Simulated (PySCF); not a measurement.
C3H2F2O2, SMILES C=C1OC(F)(F)O1. The structure is a stationary point at TPSSh-D3(BJ)/def2-SVP. This is a generated structure with no PubChem entry under its InChIKey; it may be hypothetical.

Computed equilibrium geometry at TPSSh-D3(BJ)/def2-SVP (PySCF confirms it by a frequency run) as Cartesian coordinates in Å, and its point group:
point group C2v.
```xyz
9

C      0.0000     0.0000     2.4903
C      0.0000     0.0000     1.1678
O     -1.0178     0.0000     0.2263
C      0.0000     0.0000    -0.7333
F      0.0000    -1.0728    -1.5127
F      0.0000     1.0728    -1.5127
O      1.0178     0.0000     0.2263
H     -0.9458     0.0000     3.0291
H      0.9458     0.0000     3.0291
```
